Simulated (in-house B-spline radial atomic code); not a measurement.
The outermost shell (largest non-relativistic mean radius) with and without relativity; Dirac values are averaged over j. Computed with an all-electron radial atomic-structure program (B-spline basis): non-relativistic Hartree-Fock and Dirac-Hartree-Fock, averages of the configuration (point nuclei without relativity, finite nuclei with it).

For ions that NIST doesn't list, the configuration is carried over from the isoelectronic series.

```
 ion           configuration  outermost shell  radius non-relativistic (bohr)  radius Dirac (bohr)  radius change (%)  level non-relativistic (eV)  level Dirac (eV)  spin-orbit splitting (eV)
 F4+            [He] 2s2 2p1               2s                          0.8429              0.84184           -0.12597                     -127.036           -127.19                          -
Ti4+            [Ne] 3s2 3p6                ?                               ?                    ?                  ?                            ?                 ?                          ?
Br4+       [Ar] 3d10 4s2 4p1               4p                          1.7176               1.7092           -0.49241                      -58.378           -58.555                    0.76628
La4+       [Kr] 4d10 5s2 5p5               5p                          1.7391               1.7164            -1.3106                      -62.301           -62.886                     2.9559
Dy4+                [Xe] 4f8               5p                          1.4712               1.4335            -2.5593                      -74.644           -76.473                     5.9481
Fr4+  [Xe] 4f14 5d10 6s2 6p3                ?                               ?                    ?                  ?                            ?                 ?                          ?
Cn4+       [Rn] 5f14 6d6 7s2               7s                          2.5322               2.0629            -18.534                      -42.754           -54.095                          -
```

Task: Fill in the row of Ti4+.

Result: outermost shell: 3p; radius non-relativistic (bohr): 1.0334; radius Dirac (bohr): 1.0316; radius change (%): -0.17586; level non-relativistic (eV): -99.343; level Dirac (eV): -99.421; spin-orbit splitting (eV): 0.77194.

Task: Fill in the row of Fr4+.

Result: outermost shell: 6p; radius non-relativistic (bohr): 2.0904; radius Dirac (bohr): 2.0147; radius change (%): -3.6196; level non-relativistic (eV): -51.073; level Dirac (eV): -52.601; spin-orbit splitting (eV): 6.1359.

Time and hardware: 14 timed runs behind this needed 0.02 to 1.8 s of wall time each (median 0.51 s), on one thread (processor not recorded).
